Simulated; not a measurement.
Reactions of CH₃ClGe (`[CH3][Ge][Cl]`).

Computed with an electronic-structure code on PBE0-D4/def2-TZVP structures; ΔE is electronic, products minus reactants. CCSD(T)/CBS is the MP2 limit (def2-TZVPP, def2-QZVPP) plus CCSD(T) − MP2 in def2-TZVPP, frozen cores. This one scheme is used for every species. Triplets are unrestricted, without spin–orbit coupling. For Br, Ge outer-core shells are correlated without core-valence functions, which leaves a few kJ/mol of doubt a bond. Scalar relativity is left out up to krypton. Each species was taken in one conformer, which may not be the lowest.

Task: Order these by ΔE at CCSD(T)/CBS, lowest first. (Best estimate.)
A. `[CH3][Ge][Cl]` → `[CH2]` (triplet) + `[Cl][GeH]`
B. `[CH3][Ge][Cl]` + H–F → `[F][Ge][Cl]` + CH₄
C. `[CH3][Ge][Cl]` + H₂ → `[CH3][GeH]` + HCl
D. `[CH3][Ge][Cl]` + H–F → `[CH3][Ge][F]` + HCl
E. `[CH3][Ge][Cl]` + `O[SiH3]` → `[CH3][Ge][O][SiH3]` + HCl
F. `[CH3][Ge][Cl]` + HBr → `[CH3][Ge][Br]` + HCl
G. `[CH3][Ge][Cl]` + NH₃ → `[CH3][Ge][NH2]` + HCl
H. `[CH3][Ge][Cl]` + HCl → `[Cl][Ge][Cl]` + CH₄

Result: H (-140.3 kJ/mol), B (-131.0 kJ/mol), F (-10.8 kJ/mol), D (+18.2 kJ/mol), E (+27.7 kJ/mol), G (+52.2 kJ/mol), C (+119.8 kJ/mol), A (+484.2 kJ/mol).

Largest T1 diagnostic: 0.014, for `[F][Ge][Cl]`.

Wall times of runs on species here (2 to 10 atoms): PBE0-D4/def2-TZVPP single point (17 runs), 0.05 to 6.5 s each on 2 to 4 threads; MP2/def2-QZVPP single point (6 runs), 4.3 to 21 s each on 2 threads, plus one NVIDIA H100 GPU for one of the runs. They ran on various AMD EPYC and Arm Neoverse processors (where recorded). Some hosts and some GPUs were shared, so the times are rough. The program was a development build.
